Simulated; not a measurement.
Consider the redistribution: `CB(F)BC=N` + `[CH3][ZnH]` → `BB(C)F` + `[CH3][Zn][CH]=N`.

Calculated with an electronic-structure code (gas phase, PBE0-D4/def2-TZVP geometries, no zero-point term in ΔE). CCSD(T)/CBS is the MP2 limit (def2-TZVPP, def2-QZVPP) plus CCSD(T) − MP2 in def2-TZVPP, frozen cores. DFT in def2-TZVPP. Scalar relativity is left out up to krypton. Each species was taken in one conformer, which may not be the lowest.

`CB(F)BC=N`:

```xyz
12

C    -1.273   -1.352   -0.815
B    -0.579    0.041   -0.682
F    -1.329    1.124   -0.933
B     1.019    0.269   -0.185
C     1.368    0.684    1.273
N     0.941    1.789    1.752
H    -1.916   -1.494    0.064
H    -0.585   -2.199   -0.855
H    -1.931   -1.383   -1.689
H     1.938    0.155   -0.950
H     2.078    0.131    1.898
H     0.269    2.235    1.120
```

`[CH3][ZnH]`:

```xyz
6

C    -0.381   -0.568   -0.185
Zn    0.663    0.989    0.323
H    -1.410   -0.485    0.175
H    -0.414   -0.681   -1.272
H     0.048   -1.482    0.233
H     1.493    2.227    0.727
```

`BB(C)F`:

```xyz
9

B     0.925   -0.163    1.322
B     0.493    0.149   -0.272
C    -0.974    0.047   -0.811
F     1.435    0.496   -1.159
H     0.923    0.697    2.158
H     1.191   -1.267    1.706
H    -1.735   -0.116   -0.046
H    -1.026   -0.790   -1.519
H    -1.232    0.947   -1.378
```

`[CH3][Zn][CH]=N`:

```xyz
9

C     0.513   -0.014    1.936
Zn    0.255    0.029    0.014
C    -0.073    0.065   -1.926
N    -1.196   -0.044   -2.518
H     1.074   -0.903    2.234
H    -0.446   -0.029    2.461
H     1.068    0.865    2.274
H     0.773    0.191   -2.617
H    -1.967   -0.161   -1.858
```

```csv
level,ΔE (kcal/mol),difference from CCSD(T)/CBS
PBE-D4,8.5,2.5
PBE0-D4,8.1,2.1
ωB97X-V,6.7,0.7
r2SCAN,8.1,2.1
HF/def2-TZVPP,6.1,0.1
MP2/def2-TZVPP,5.8,-0.2
CCSD(T)/def2-TZVPP,6.4,0.4
HF/def2-QZVPP,5.9,-0.1
HF/CBS(def2),5.9,-0.1
MP2/CBS(def2),5.4,-0.6
CCSD(T)/CBS,6.0,0
```

Largest T1 diagnostic among the species: 0.015.

The D4 term adds +1.0 kcal/mol with B3LYP and +0.6 kcal/mol with PBE0; it sums over pairs of atoms, weighted by their polarisabilities, and B3LYP, whose exchange is more repulsive, gets the larger term.

B3LYP here is the variant with VWN-RPA as its local correlation; programs differ in this.

CCSD(T)/CBS has its own doubt, a few kJ/mol, so smaller differences from it don't rank the levels.

Wall-clock times of runs on species here (6 to 12 atoms): PBE-D4/def2-TZVPP single point (4 runs), 0.9 to 2.7 s each; PBE0-D4/def2-TZVPP single point (4 runs), 1 to 2.9 s each; wB97X-V/def2-TZVPP single point (4 runs), 2.5 to 8 s each; MP2/def2-QZVPP single point (2 runs), 14 to 35 s each; PBE0-D4/def2-TZVP vibrational analysis (2 runs), 20 to 75 s each; CCSD(T)/def2-TZVPP single point (2 runs), 40 s to 4.5 min each. They ran on 2 to 4 threads of various AMD EPYC and Arm Neoverse processors. The hosts were shared, and the program was a development build.
